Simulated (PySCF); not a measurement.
PySCF job for BH₃N, SMILES N[BH] (connectivity only; charge and spin as stated), charge +1, multiplicity 1, ωB97X/def2-TZVPD. Geometry optimised at TPSSh-D3(BJ)/def2-TZVP. The spin state was assumed, not searched. The isomer is the one that the SMILES or the coordinates give; other isomers of the formula were not compared.

```python
import numpy as np
from pyscf import gto, scf, dft, lo
from pyscf.data import radii
from pyscf.prop.polarizability import rks as pol

mol = gto.M(
    atom='''
    B     0.00000000    0.00000000    0.78610110
    N     0.00000000   -0.00000000   -0.52890022
    H    -0.00000000   -0.00000000    1.95625314
    H    -0.00000000   -0.85290538   -1.09222853
    H    -0.00000000    0.85290538   -1.09222852
    ''',
    basis='def2-TZVPD',
    charge=1,
    spin=0,
    symmetry=True,
    max_memory=1600,
    verbose=4,
)
mf = dft.RKS(mol, xc='wb97x').density_fit(auxbasis='def2-universal-jkfit')
mf.grids.level = 3
mf.conv_tol = 1e-10
mf.max_cycle = 100
mf.kernel()
mf.analyze()

# [left out here: the lines that compute and print the populations, bond orders and multipoles]
```

It prints:

```
[...]
HOMO (B1) = -0.711416572691749  LUMO (B2) = -0.273259079821044  gap/eV = 11.92287
cycle= 2 E= -81.110127666769  delta_E= -0.0261  |g|= 0.167  |ddm|= 0.728
HOMO (B1) = -0.731675810615315  LUMO (B2) = -0.241372958021066  gap/eV = 13.34182
cycle= 3 E= -81.1153670588312  delta_E= -0.00524  |g|= 0.0615  |ddm|= 0.193
HOMO (B1) = -0.712404086699341  LUMO (B2) = -0.229734567422153  gap/eV = 13.13411
cycle= 4 E= -81.1161859528858  delta_E= -0.000819  |g|= 0.00961  |ddm|= 0.158
HOMO (B1) = -0.714275166753457  LUMO (B2) = -0.231110584638061  gap/eV = 13.14758
cycle= 5 E= -81.1162204396727  delta_E= -3.45e-05  |g|= 0.00261  |ddm|= 0.0257
HOMO (B1) = -0.713941998364631  LUMO (B2) = -0.230507291642562  gap/eV = 13.15493
cycle= 6 E= -81.1162240483915  delta_E= -3.61e-06  |g|= 0.000806  |ddm|= 0.00458
HOMO (B1) = -0.714088380412564  LUMO (B2) = -0.230480728998196  gap/eV = 13.15963
cycle= 7 E= -81.116224506795  delta_E= -4.58e-07  |g|= 0.00016  |ddm|= 0.00205
HOMO (B1) = -0.714105997749683  LUMO (B2) = -0.230455191248486  gap/eV = 13.16081
cycle= 8 E= -81.1162245287339  delta_E= -2.19e-08  |g|= 1.17e-05  |ddm|= 0.000569
HOMO (B1) = -0.714107326482071  LUMO (B2) = -0.230455580000399  gap/eV = 13.16083
cycle= 9 E= -81.1162245288229  delta_E= -8.9e-11  |g|= 1.82e-06  |ddm|= 4.88e-05
HOMO (B1) = -0.71410730479544  LUMO (B2) = -0.230455231634518  gap/eV = 13.16084
Extra cycle  E= -81.1162245288246  delta_E= -1.73e-12  |g|= 5.65e-07  |ddm|= 6.83e-06
converged SCF energy = -81.1162245288246
**** SCF Summaries ****
Total Energy =                         -81.116224528824588
Nuclear Repulsion Energy =              28.293961471182723
One-electron Energy =                 -160.228482765964117
Two-electron Energy =                   50.818296765956809
Two-electron Coulomb Energy =           62.606616829501768
DFT Exchange-Correlation Energy =      -11.788320063544958
HOMO-LUMO gap [eV] =                    13.160843262155140
Wave-function symmetry = A1
occupancy for each irrep:     A1   A2   B1   B2
                               5    0    1    1
**** MO energy ****
MO #1 (A1 #1), energy= -14.6917118024702 occ= 2
MO #2 (A1 #2), energy= -7.20654728508627 occ= 2
MO #3 (A1 #3), energy= -1.30313577431032 occ= 2
MO #4 (A1 #4), energy= -0.934112076117396 occ= 2
MO #5 (B2 #1), energy= -0.905640971534451 occ= 2
MO #6 (A1 #5), energy= -0.833614273365196 occ= 2
MO #7 (B1 #1), energy= -0.71410730479544 occ= 2
MO #8 (B2 #2), energy= -0.230455231634518 occ= 0
MO #9 (B1 #2), energy= -0.174823693752832 occ= 0
MO #10 (A1 #6), energy= -0.123221576132986 occ= 0
MO #11 (A1 #7), energy= -0.0693532467988156 occ= 0
MO #12 (B2 #3), energy= -0.0500421510041591 occ= 0
MO #13 (A1 #8), energy= -0.0365669707710268 occ= 0
MO #14 (A1 #9), energy= -0.00225167314094321 occ= 0
MO #15 (B1 #3), energy= 0.000611037167118522 occ= 0
MO #16 (A2 #1), energy= 0.00972081963087644 occ= 0
MO #17 (B2 #4), energy= 0.024678148756179 occ= 0
MO #18 (A1 #10), energy= 0.0428108924673403 occ= 0
MO #19 (B1 #4), energy= 0.0436922917293709 occ= 0
MO #20 (A1 #11), energy= 0.058330980924854 occ= 0
MO #21 (B2 #5), energy= 0.0815581362361781 occ= 0
MO #22 (A1 #12), energy= 0.083553802832931 occ= 0
MO #23 (A1 #13), energy= 0.11374435064473 occ= 0
MO #24 (B1 #5), energy= 0.129635060014526 occ= 0
MO #25 (A2 #2), energy= 0.133632061905321 occ= 0
MO #26 (B2 #6), energy= 0.17236960800727 occ= 0
MO #27 (A1 #14), energy= 0.174697971269085 occ= 0
MO #28 (B2 #7), energy= 0.228387490488601 occ= 0
MO #29 (B2 #8), energy= 0.229836034735138 occ= 0
MO #30 (A1 #15), energy= 0.233843367516636 occ= 0
MO #31 (B1 #6), energy= 0.235667339965854 occ= 0
MO #32 (A1 #16), energy= 0.2636479529613 occ= 0
MO #33 (A2 #3), energy= 0.273199882173411 occ= 0
MO #34 (A1 #17), energy= 0.301964667789912 occ= 0
MO #35 (B2 #9), energy= 0.324981420802401 occ= 0
MO #36 (A1 #18), energy= 0.351951680225941 occ= 0
MO #37 (B1 #7), energy= 0.36507877013685 occ= 0
MO #38 (A1 #19), energy= 0.399034609118928 occ= 0
MO #39 (B1 #8), energy= 0.429346365219153 occ= 0
MO #40 (A1 #20), energy= 0.453019193717749 occ= 0
MO #41 (A1 #21), energy= 0.461952645338145 occ= 0
MO #42 (A2 #4), energy= 0.490373760711141 occ= 0
MO #43 (B2 #10), energy= 0.514740569737698 occ= 0
MO #44 (B1 #9), energy= 0.57413449467633 occ= 0
MO #45 (A1 #22), energy= 0.609281169400237 occ= 0
MO #46 (B2 #11), energy= 0.650895296386026 occ= 0
MO #47 (A1 #23), energy= 0.671855214966895 occ= 0
MO #48 (B2 #12), energy= 0.747318861478464 occ= 0
MO #49 (A1 #24), energy= 0.764550840095843 occ= 0
MO #50 (B1 #10), energy= 0.897222207480343 occ= 0
MO #51 (A1 #25), energy= 0.941206798194443 occ= 0
MO #52 (B2 #13), energy= 1.03046663068774 occ= 0
MO #53 (A1 #26), energy= 1.04428651895866 occ= 0
MO #54 (A2 #5), energy= 1.10663839971596 occ= 0
MO #55 (A1 #27), energy= 1.16270352961409 occ= 0
MO #56 (B2 #14), energy= 1.21400606987848 occ= 0
MO #57 (B1 #11), energy= 1.22498442263123 occ= 0
MO #58 (A1 #28), energy= 1.24287236268963 occ= 0
MO #59 (A1 #29), energy= 1.5062810632278 occ= 0
MO #60 (A2 #6), energy= 1.51131624004124 occ= 0
MO #61 (B1 #12), energy= 1.53299380965935 occ= 0
MO #62 (B2 #15), energy= 1.54801437778714 occ= 0
MO #63 (B1 #13), energy= 1.64057586679865 occ= 0
MO #64 (B2 #16), energy= 1.64617331223003 occ= 0
MO #65 (B1 #14), energy= 1.70312566274495 occ= 0
MO #66 (B2 #17), energy= 1.73011668285525 occ= 0
MO #67 (A1 #30), energy= 1.74614685964915 occ= 0
MO #68 (A1 #31), energy= 1.7531072937834 occ= 0
MO #69 (A2 #7), energy= 1.78897650164222 occ= 0
MO #70 (A1 #32), energy= 1.87765240616004 occ= 0
MO #71 (B2 #18), energy= 1.91459312185626 occ= 0
MO #72 (A1 #33), energy= 2.04741293751839 occ= 0
MO #73 (B1 #15), energy= 2.05188614130076 occ= 0
MO #74 (A2 #8), energy= 2.16058175957893 occ= 0
MO #75 (B1 #16), energy= 2.25354491957593 occ= 0
MO #76 (A1 #34), energy= 2.33277219248416 occ= 0
MO #77 (B2 #19), energy= 2.39260040465689 occ= 0
MO #78 (A1 #35), energy= 2.47551286306778 occ= 0
MO #79 (B2 #20), energy= 2.51577154287732 occ= 0
MO #80 (B1 #17), energy= 2.60359784051502 occ= 0
MO #81 (A1 #36), energy= 2.69053883279729 occ= 0
MO #82 (A1 #37), energy= 2.837687118347 occ= 0
MO #83 (B2 #21), energy= 2.98476418634342 occ= 0
MO #84 (A1 #38), energy= 3.12736684374261 occ= 0
MO #85 (B2 #22), energy= 3.33936071404288 occ= 0
MO #86 (A1 #39), energy= 3.41100971995976 occ= 0
MO #87 (A1 #40), energy= 3.70420162011106 occ= 0
MO #88 (B1 #18), energy= 4.04708070478104 occ= 0
MO #89 (A2 #9), energy= 4.22260604304457 occ= 0
MO #90 (B1 #19), energy= 4.54178553904031 occ= 0
MO #91 (A2 #10), energy= 4.55284019191202 occ= 0
MO #92 (A1 #41), energy= 4.61395635298829 occ= 0
MO #93 (B2 #23), energy= 4.64303247368612 occ= 0
MO #94 (B1 #20), energy= 4.7640013398741 occ= 0
MO #95 (B2 #24), energy= 4.81911564351516 occ= 0
MO #96 (A1 #42), energy= 4.83718296117974 occ= 0
MO #97 (B2 #25), energy= 5.12381324670317 occ= 0
MO #98 (A1 #43), energy= 5.14691427714444 occ= 0
MO #99 (A1 #44), energy= 5.64382238937896 occ= 0
MO #100 (A1 #45), energy= 14.548951425123 occ= 0
MO #101 (A1 #46), energy= 32.0164488611773 occ= 0
 ** Mulliken pop on meta-lowdin orthogonal AOs  **
 ** Mulliken pop  **
pop of  0 B 1s            1.99978
pop of  0 B 2s            0.89335
pop of  0 B 3s            0.00806
pop of  0 B 4s            0.00079
pop of  0 B 5s            0.00111
pop of  0 B 6s            0.00010
pop of  0 B 2px           0.46387
pop of  0 B 2py           0.09438
pop of  0 B 2pz           0.95299
pop of  0 B 3px           0.00353
pop of  0 B 3py           0.00407
pop of  0 B 3pz           0.01605
pop of  0 B 4px           0.00001
pop of  0 B 4py           0.00000
pop of  0 B 4pz           0.00226
pop of  0 B 3dxy          0.00000
pop of  0 B 3dyz          0.00007
pop of  0 B 3dz^2         0.00222
pop of  0 B 3dxz          0.00423
pop of  0 B 3dx2-y2       0.00001
pop of  0 B 4dxy          0.00000
pop of  0 B 4dyz          0.00034
pop of  0 B 4dz^2         0.00065
pop of  0 B 4dxz          0.00002
pop of  0 B 4dx2-y2       0.00001
pop of  0 B 5dxy          0.00000
pop of  0 B 5dyz          0.00068
pop of  0 B 5dz^2         0.00108
pop of  0 B 5dxz          0.00002
pop of  0 B 5dx2-y2       0.00002
pop of  0 B 4f-3          0.00001
pop of  0 B 4f-2          0.00000
pop of  0 B 4f-1          0.00000
pop of  0 B 4f+0          0.00378
pop of  0 B 4f+1          0.00013
pop of  0 B 4f+2          0.00003
pop of  0 B 4f+3          0.00001
pop of  1 N 1s            1.99993
pop of  1 N 2s            1.20471
pop of  1 N 3s            0.00261
pop of  1 N 4s            0.00143
pop of  1 N 5s            0.00061
pop of  1 N 6s            0.00034
pop of  1 N 2px           1.52187
pop of  1 N 2py           1.28948
pop of  1 N 2pz           1.32865
pop of  1 N 3px           0.00115
pop of  1 N 3py           0.00148
pop of  1 N 3pz           0.00232
pop of  1 N 4px           0.00034
pop of  1 N 4py           0.00184
pop of  1 N 4pz           0.00060
pop of  1 N 3dxy          0.00000
pop of  1 N 3dyz          0.00039
pop of  1 N 3dz^2         0.00355
pop of  1 N 3dxz          0.00045
pop of  1 N 3dx2-y2       0.00250
pop of  1 N 4dxy          0.00000
pop of  1 N 4dyz          0.00033
pop of  1 N 4dz^2         0.00054
pop of  1 N 4dxz          0.00015
pop of  1 N 4dx2-y2       0.00013
pop of  1 N 5dxy          0.00000
pop of  1 N 5dyz          0.00042
pop of  1 N 5dz^2         0.00012
pop of  1 N 5dxz          0.00106
pop of  1 N 5dx2-y2       0.00041
pop of  1 N 4f-3          0.00045
pop of  1 N 4f-2          0.00000
pop of  1 N 4f-1          0.00033
pop of  1 N 4f+0          0.00111
pop of  1 N 4f+1          0.00043
pop of  1 N 4f+2          0.00080
pop of  1 N 4f+3          0.00018
pop of  2 H 1s            0.83800
pop of  2 H 2s            0.01369
pop of  2 H 3s            0.00362
pop of  2 H 2px           0.00056
pop of  2 H 2py           0.00012
pop of  2 H 2pz           0.00313
pop of  2 H 3px           0.00077
pop of  2 H 3py           0.00033
pop of  2 H 3pz           0.00056
pop of  3 H 1s            0.64216
pop of  3 H 2s            0.00647
pop of  3 H 3s            0.00499
pop of  3 H 2px           0.00055
pop of  3 H 2py           0.00086
pop of  3 H 2pz           0.00086
pop of  3 H 3px           0.00006
pop of  3 H 3py           0.00072
pop of  3 H 3pz           0.00076
pop of  4 H 1s            0.64216
pop of  4 H 2s            0.00647
pop of  4 H 3s            0.00499
pop of  4 H 2px           0.00055
pop of  4 H 2py           0.00086
pop of  4 H 2pz           0.00086
pop of  4 H 3px           0.00006
pop of  4 H 3py           0.00072
pop of  4 H 3pz           0.00076
 [note: PySCF takes these on meta-Lowdin orbitals]
 ** Mulliken atomic charges  **
charge of    0B =      0.54635
charge of    1N =     -0.37071
charge of    2H =      0.13922
charge of    3H =      0.34257
charge of    4H =      0.34257

WARN: System has nonzero charge 1; the dipole moment is origin-dependent.
Location of origin: [0. 0. 0.]

Dipole moment(X, Y, Z, Debye):  0.00000, -0.00000,  0.54334
Mulliken charges [ 0.1764 -0.1274  0.262   0.3445  0.3445] spin [0. 0. 0. 0. 0.]
lowdin charges [0.3516 0.256  0.0858 0.1533 0.1533] spin [0. 0. 0. 0. 0.]
meta_lowdin charges [ 0.5463 -0.3707  0.1392  0.3426  0.3426] spin [0. 0. 0. 0. 0.]
IAO charges [ 0.6147 -0.5148  0.1403  0.3799  0.3799] spin [0. 0. 0. 0. 0.]
bond order B1-N2: Mayer 1.871, Wiberg (Lowdin) 2.118
bond order B1-H3: Mayer 0.832, Wiberg (Lowdin) 0.880
bond order N2-H3: Mayer 0.100, Wiberg (Lowdin) 0.195
bond order B1-H4: Mayer 0.024, Wiberg (Lowdin) 0.244
bond order N2-H4: Mayer 0.876, Wiberg (Lowdin) 0.918
bond order B1-H5: Mayer 0.024, Wiberg (Lowdin) 0.244
bond order N2-H5: Mayer 0.876, Wiberg (Lowdin) 0.918
dipole / D [ 0.     -0.      0.5433] traceless quadrupole (Buckingham) / D A [[-6.4079  0.      0.    ]
 [ 0.      0.119   0.    ]
 [ 0.      0.      6.2889]]
ESP charges [ 0.8334 -0.957   0.0602  0.5317  0.5317]
Isotropic polarizability 17.2579184151
Polarizability anisotropy 8.10347373528
```

The run converged.
